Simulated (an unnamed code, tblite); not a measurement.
Forces on InCp* (C10H15In) at its PBE-D4/def2-SVP geometry. Charge 0, multiplicity 1.

In the def2 sets In takes a core potential; there is no spin–orbit coupling. The xTB rows come from tblite. Single mean-field runs in def2-TZVP are fitted with def2-universal-jkfit.

GFN2-xTB (tblite), largest force 0.95 eV/Å:

```xyz
26
positions Å, forces eV/Å
In   -2.268    0.357   -0.872    0.444   -0.071    0.172
C    -0.925   -1.511    2.068   -0.028   -0.307    0.443
C    -0.486   -0.669    0.904    0.253    0.534   -0.743
C    -0.069   -1.162   -0.383   -0.068    0.915    0.248
C     0.000   -2.606   -0.789    0.147   -0.510   -0.097
C     0.404   -0.043   -1.157   -0.431    0.052    0.847
C     1.051   -0.116   -2.510    0.339   -0.044   -0.415
C     0.279    1.142   -0.347   -0.335   -0.863    0.221
C     0.774    2.512   -0.714    0.288    0.448   -0.078
C    -0.270    0.755    0.927    0.088   -0.561   -0.761
C    -0.448    1.650    2.120    0.062    0.289    0.451
H    -0.057   -1.838    2.683   -0.412    0.215   -0.380
H    -1.450   -2.431    1.742    0.262    0.471    0.048
H    -1.608   -0.961    2.746    0.330   -0.172   -0.391
H    -0.066   -2.734   -1.888    0.020    0.168    0.518
H    -0.814   -3.208   -0.336    0.342    0.378   -0.164
H     0.958   -3.074   -0.470   -0.487    0.321   -0.140
H     0.898    0.812   -3.097    0.012   -0.398    0.362
H     2.151   -0.265   -2.428   -0.593    0.078    0.039
H     0.659   -0.959   -3.115    0.119    0.378    0.370
H     0.699    2.705   -1.803   -0.010   -0.193    0.502
H     1.845    2.644   -0.440   -0.570   -0.148   -0.115
H     0.211    3.312   -0.194    0.206   -0.459   -0.202
H    -0.646    2.701    1.826    0.097   -0.534    0.037
H     0.464    1.663    2.758   -0.449   -0.057   -0.393
H    -1.285    1.323    2.768    0.373    0.070   -0.379
```

PBE-D4/def2-TZVP (unnamed code), largest force 0.28 eV/Å:

```
In 0.161 -0.026 0.062
C -0.053 -0.112 0.157
C 0.055 0.121 -0.168
C -0.012 0.205 0.060
C 0.015 -0.193 -0.052
C -0.092 0.011 0.191
C 0.090 -0.011 -0.178
C -0.071 -0.194 0.051
C 0.070 0.181 -0.046
C 0.023 -0.129 -0.169
C -0.018 0.118 0.160
H -0.209 0.083 -0.155
H 0.131 0.235 0.069
H 0.170 -0.127 -0.179
H 0.011 0.044 0.274
H 0.199 0.162 -0.108
H -0.233 0.121 -0.079
H 0.030 -0.228 0.156
H -0.271 0.036 -0.013
H 0.089 0.210 0.160
H 0.012 -0.059 0.271
H -0.263 -0.039 -0.064
H 0.132 -0.209 -0.126
H 0.046 -0.267 0.061
H -0.220 -0.005 -0.162
H 0.207 0.073 -0.171
```

PBE0-D4/def2-TZVP (unnamed code), largest force 0.58 eV/Å:

```
In 0.485 -0.077 0.187
C -0.060 -0.156 0.220
C 0.147 0.325 -0.453
C -0.043 0.555 0.153
C 0.031 -0.267 -0.066
C -0.262 0.032 0.511
C 0.136 -0.017 -0.240
C -0.204 -0.521 0.133
C 0.108 0.247 -0.060
C 0.051 -0.343 -0.461
C -0.014 0.160 0.225
H -0.398 0.166 -0.306
H 0.246 0.449 0.129
H 0.321 -0.242 -0.343
H 0.020 0.086 0.522
H 0.374 0.310 -0.209
H -0.447 0.242 -0.146
H 0.053 -0.434 0.296
H -0.524 0.069 -0.015
H 0.165 0.400 0.305
H 0.019 -0.114 0.516
H -0.508 -0.084 -0.121
H 0.249 -0.400 -0.242
H 0.087 -0.509 0.115
H -0.422 -0.018 -0.319
H 0.390 0.140 -0.329
```

Wall times with 26 atoms in the input: PBE-D4/def2-TZVP single point in the unnamed code, 2.6 s on one NVIDIA H100 GPU, with 2 threads; PBE0-D4/def2-TZVP single point in the unnamed code, 2.8 s on one NVIDIA H100 GPU, with 2 threads. They ran on 2 threads of AMD EPYC 7R13, plus one NVIDIA H100 GPU. Each time covers all that its run computed. The hosts and some GPUs were shared, and the unnamed code was a development build.
